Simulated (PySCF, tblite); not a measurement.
Isomers of [C6H7NO]+ (charge +1 and doublet state), one GFN2-xTB conformer each. Single-point energies are computed at B3LYP/pcH-1 (PySCF, gas phase, no added dispersion term), electronic only. GFN2-xTB treats the open shell by occupation alone, and not every SCF solution was tested for stability.

Question: Rank them by B3LYP/pcH-1 energy, lowest first (kcal/mol).
A. `[CH3:1]/[N:2]=[CH:3]\[C+:4]1[CH:5][CH:6]=[CH:7][O:8]1` (charge +1 and doublet state) with N2–C3–C4–C5 -173°
B. `[CH2+:1][C:2]([C:3]#[N:4])/[CH:5]=[CH:6]\[CH2:7][OH:8]` (charge +1 and doublet state) with H–C1–C2–C3 7° and -167°, C1–C2–C5–C6 35°, C5–C6–C7–O8 -177°, C6–C7–O8–H 20°
C. `[CH2+:1][C:2]([C:3]#[N:4])[C:5](=[O:6])[CH2:7][CH3:8]` (charge +1 and doublet state) with H–C1–C2–C3 -1° and 178°, C1–C2–C5–O6 -25°, C2–C5–C7–C8 -162°

Answer: A (0.0), C (30.8), B (36.4).

As drawn, the highest has an O–H bond, which the lowest lacks. GFN2-xTB itself gives, in the same order: 0.0, 57.0, 63.4. Both levels put the same isomer lowest; measured from each level's own lowest isomer, the values differ by up to 27.0 kcal/mol ([CH2+][C](C#N)/C=C\CO: 63.4 against 36.4).

What happens when harmonic zero-point energies from GFN2-xTB frequencies are added?

```json
{"SMILES": "C/N=C\\[C+]1[CH]C=CO1", "ZPE (kcal/mol)": "71.1", "electronic (kcal/mol)": "0.0", "with ZPE (kcal/mol)": "0.0"}
{"SMILES": "[CH2+][C](C#N)C(=O)CC", "ZPE (kcal/mol)": "69.1", "electronic (kcal/mol)": "30.8", "with ZPE (kcal/mol)": "28.8"}
{"SMILES": "[CH2+][C](C#N)/C=C\\CO", "ZPE (kcal/mol)": "68.7", "electronic (kcal/mol)": "36.4", "with ZPE (kcal/mol)": "33.9"}
```

The zero-point energies span 2.4 kcal/mol. The order is unchanged.

Wall-clock times with 15 atoms in the input: PySCF (3 runs), 63 to 92 s each. They ran on one thread of Arm Neoverse V1 or Intel Xeon Platinum 8581C. The hosts were shared with other jobs, which can slow a run.
